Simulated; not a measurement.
Relaxation of a periodic cell of 13 atoms, Zr$_{4}$HS$_{8}$ (surface 1T-ZrS2 monolayer, adsorbate H), to a largest force component of 0.03 eV/Å in at most 60 steps.

The calculation used an electronic-structure code, DFT LDA, scalar-relativistic, plane waves, PAW. Settings: cutoff 420 eV, k mesh 2x2x1, gaussian smearing 0.05 eV, spin collinear.

```xyz
13
Lattice="7.3600 0.0000 0.0000 -3.6800 6.3739 0.0000 0.0000 0.0000 15.9000" Properties=species:S:1:pos:R:3
Zr 0.000 0.000 2.450
S 1.840 1.062 3.900
S 0.000 2.125 1.000
Zr -1.840 3.187 2.450
S 0.000 4.249 3.900
S -1.840 5.312 1.000
Zr 3.680 0.000 2.450
S 5.520 1.062 3.900
S 3.680 2.125 1.000
Zr 1.840 3.187 2.450
S 3.680 4.249 3.900
S 1.840 5.312 1.000
H -0.042 1.995 3.590
```

Q: Where does it end, and by what steps?

A: The run converged. Limits of this set-up: coarse k mesh, slab without dipole correction, a typed lattice constant that wasn't relaxed here. After 16 steps the energy has fallen by 0.868 eV; H13 moved furthest, 1.81 Å. Joined: S8–H13 (2.05 → 1.39 Å).

```
step  energy less start (eV)  largest force component (eV/Å)  accepted
   0                  0.0000                           0.742       yes
   1                 -0.2359                           0.446       yes
   2                 -0.3379                           0.393       yes
   3                 -0.4587                           0.337       yes
   4                 -0.5800                           0.296       yes
   5                 -0.6988                           0.305       yes
   6                 -0.7670                           0.633       yes
   7                 -0.7966                           0.475       yes
   8                 -0.8206                           0.095       yes
   9                 -0.8266                           0.188       yes
  10                 -0.8431                           0.167       yes
  11                 -0.8003                           0.353        no
  12                 -0.8579                           0.118       yes
  13                 -0.8647                           0.099       yes
  14                 -0.8664                           0.057       yes
  15                 -0.8668                           0.047       yes
  16                 -0.8675                           0.022       yes
```

```xyz
13
Lattice="7.3600 0.0000 0.0000 -3.6800 6.3739 0.0000 0.0000 0.0000 15.9000" Properties=species:S:1:pos:R:3
Zr 0.125 0.078 2.270
S 1.872 1.141 3.779
S 0.058 2.256 0.970
Zr -1.739 3.362 2.358
S 0.079 4.351 3.817
S -1.781 5.432 0.869
Zr 3.705 0.048 2.366
S 5.469 1.246 3.932
S 3.779 2.216 0.997
Zr 1.937 3.283 2.382
S 3.758 4.406 3.778
S 1.885 5.424 0.976
H -0.790 0.620 4.495
```

Whether the end is a true minimum wasn't checked by a vibrational analysis.

The run took 3.2 min on 2 threads of Intel(R) Xeon(R) Platinum 8488C (Sapphire Rapids), on a shared host, peak memory 1.2 GiB.
